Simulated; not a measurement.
Reactions of FH$_{6}$NO$_{2}$Si$_{2}$, SMILES `O[SiH2]N[SiH](O)F`.

Gas-phase electronic energies from the program, PBE0-D4/def2-TZVP geometries. CBS: MP2 limit from def2 TZ/QZ plus the TZ coupled-cluster correction, frozen cores. This one scheme is used for every species. Double bonds are as drawn, so ΔE can hold a change between cis and trans. DFT in def2-TZVPP. def2 core potentials past Kr. For Ga, Hf outer-core shells are correlated without core-valence functions, which leaves a few kJ/mol of doubt a bond. Scalar relativity is left out up to krypton. One conformer a species, not always the lowest.

```json
{"reaction": "`O[SiH2]N[SiH](O)F` + `[NH2][Hf]([Cl])([Cl])[Cl]` → `O[SiH2]N[SiH](O)Cl` + `[NH2][Hf]([F])([Cl])[Cl]`", "CCSD(T)/CBS(def2) (eV)": "?"}
{"reaction": "`O[SiH2]N[SiH](O)F` + `O[SiH](O)O` → `O[SiH2]O[SiH](O)O` + `N[SiH](O)F`", "CCSD(T)/CBS(def2) (eV)": "-0.60"}
{"reaction": "`O[SiH2]N[SiH](O)F` + `O[SiH2]F` → `O[SiH2]O[SiH2]F` + `N[SiH](O)F`", "CCSD(T)/CBS(def2) (eV)": "-0.55"}
{"reaction": "`O[SiH2]N[SiH](O)F` + `N[SiH2][AlH2]` → `O[SiH2]N[SiH2][AlH2]` + `N[SiH](O)F`", "CCSD(T)/CBS(def2) (eV)": "-0.03"}
{"reaction": "`O[SiH2]N[SiH](O)F` + `CN([SiH3])[SiH2]F` → `CN([SiH3])[SiH2]O` + `O[SiH](F)N[SiH2]F`", "CCSD(T)/CBS(def2) (eV)": "0.05"}
{"reaction": "`O[SiH2]N[SiH](O)F` + `CO[Si@@H](O)[Si@@H](O)Cl` → `CO[SiH](O)[SiH2]O` + `O[Si@H](F)N[Si@H](O)Cl`", "CCSD(T)/CBS(def2) (eV)": "?"}
{"reaction": "`O[SiH2]N[SiH](O)F` + `[SiH3]/C=C/[SiH3]` → `O[SiH2]/C=C/[SiH3]` + `O[SiH](F)N[SiH3]`", "CCSD(T)/CBS(def2) (eV)": "0.18"}
{"reaction": "`O[SiH2]N[SiH](O)F` + `[NH2][GaH][OH]` → `[NH2][GaH][O][SiH2]O` + `N[SiH](O)F`", "CCSD(T)/CBS(def2) (eV)": "-0.63"}
{"reaction": "`O[SiH2]N[SiH](O)F` + H₂O → `O[SiH2]N[SiH](O)O` + H–F", "CCSD(T)/CBS(def2) (eV)": "?"}
```

Fill in the missing values. (Estimate.)

Computed: `O[SiH2]N[SiH](O)F` + `[NH2][Hf]([Cl])([Cl])[Cl]` → `O[SiH2]N[SiH](O)Cl` + `[NH2][Hf]([F])([Cl])[Cl]`: +0.38 eV; `O[SiH2]N[SiH](O)F` + `CO[Si@@H](O)[Si@@H](O)Cl` → `CO[SiH](O)[SiH2]O` + `O[Si@H](F)N[Si@H](O)Cl`: -0.08 eV; `O[SiH2]N[SiH](O)F` + H₂O → `O[SiH2]N[SiH](O)O` + H–F: +0.41 eV.

Largest T1 diagnostic: 0.014, for `[NH2][Hf]([F])([Cl])[Cl]`.

Wall times of runs on species here (2 to 14 atoms): PBE0-D4/def2-TZVPP single point (25 runs), 0.15 to 16 s each on 2 to 4 threads, plus one NVIDIA H100 GPU for 9 of the runs; PBE0-D4/def2-TZVP vibrational analysis (13 runs), 0.8 s to 2.9 min each on 2 to 4 threads, plus one NVIDIA H100 GPU for 2 of the runs. They ran on various AMD EPYC, Arm Neoverse and Intel Xeon processors (where recorded). Some hosts and some GPUs were shared with other jobs. The program was a development build.
